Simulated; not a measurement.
What each rung costs, and what it gives

Saddle point of C2H8BN, closed shell (C₂H₈BN ([CH3][B]([CH3])[NH2]) → C₂H₅B ([CH2][B][CH3]) + NH₃ (still joined by a long B–N bond); bonds formed: N2–H4; bonds broken: C3–H4; bonds weakened to dative contacts: B1–N2), PBE0-D4/def2-TZVP structure:

```json
{"atom": "B1", "x (Å)": "-0.1124", "y (Å)": "-0.0456", "z (Å)": "-0.1718"}
{"atom": "N2", "x (Å)": "0.9374", "y (Å)": "-1.0000", "z (Å)": "0.5015"}
{"atom": "C3", "x (Å)": "-1.4270", "y (Å)": "-0.5640", "z (Å)": "0.1990"}
{"atom": "H4", "x (Å)": "-0.1848", "y (Å)": "-0.7685", "z (Å)": "1.1090"}
{"atom": "C5", "x (Å)": "0.3661", "y (Å)": "1.3548", "z (Å)": "-0.6850"}
{"atom": "H6", "x (Å)": "1.0726", "y (Å)": "-1.9292", "z (Å)": "0.1314"}
{"atom": "H7", "x (Å)": "1.7961", "y (Å)": "-0.5966", "z (Å)": "0.8418"}
{"atom": "H8", "x (Å)": "-1.6302", "y (Å)": "-1.6121", "z (Å)": "0.4198"}
{"atom": "H9", "x (Å)": "-2.3249", "y (Å)": "0.0430", "z (Å)": "0.1398"}
{"atom": "H10", "x (Å)": "1.0132", "y (Å)": "1.8703", "z (Å)": "0.0335"}
{"atom": "H11", "x (Å)": "0.9616", "y (Å)": "1.2306", "z (Å)": "-1.5977"}
{"atom": "H12", "x (Å)": "-0.4678", "y (Å)": "2.0174", "z (Å)": "-0.9213"}
```

Barriers are electronic and count from the start structure reached by relaxing down the imaginary mode.

Basis: as named in each row; cores frozen in the correlated methods. B3LYP uses VWN-RPA correlation. Extrapolation: Hartree–Fock as exp(−7.88 √X), correlation as X^−2.97.

Times are rough, for one single point on 4 threads of a shared host (Intel Xeon).

The estimate by CCSD(T) at an estimated basis limit (MP2 extrapolated from triple and quadruple zeta, plus CCSD(T) − MP2 in triple zeta) is 3.385 eV.

```tsv
method	basis	time (s)	barrier (eV)	method less estimate
HF	STO-3G	under 1	5.646	2.261
PBE-D4	STO-3G	under 1	4.060	0.675
SPW92	def2-SVP	under 1	2.885	-0.500
B3LYP-D4	6-31G	1	3.579	0.193
PBE-D4	def2-SVP	1	3.072	-0.314
PBE0-D4	def2-SVP	2	3.281	-0.105
SPW92	def2-TZVPP	2	2.879	-0.506
PBE-D4	def2-TZVPP	3	3.060	-0.325
BLYP-D4	def2-TZVPP	3	3.220	-0.166
B3LYP-D4	def2-TZVPP	4	3.364	-0.021
BHLYP-D4	def2-TZVPP	4	3.600	0.215
PBE0-D4	def2-TZVPP	4	3.252	-0.133
wB97M-V	def2-SVP	4	3.363	-0.022
CCSD(T)	def2-SVP	4	3.507	0.121
CAM-B3LYP-D4	def2-TZVPP	4	3.431	0.046
r2SCAN0-D4	def2-TZVPP	5	3.355	-0.031
r2SCAN-D4	def2-TZVPP	5	3.235	-0.150
RPA on PBE	def2-TZVPP	8	3.368	-0.017
PBE-QIDH	def2-TZVPP	8	3.378	-0.008
B2PLYP	def2-TZVPP	8	3.393	0.008
wB97M-V	def2-TZVPP	9	3.354	-0.031
B97M-V	def2-TZVPP	9	3.369	-0.016
wB97X-V	def2-TZVPP	10	3.428	0.043
MP2	def2-QZVPP	34	3.324	-0.061
CCSD(T)	def2-TZVPP	98	3.397	0.012
```

All methods are single points on the PBE0-D4 structures.

T1 diagnostic: at most 0.012.

Labels in which every atom is bracketed show which atoms are joined, not bond orders.
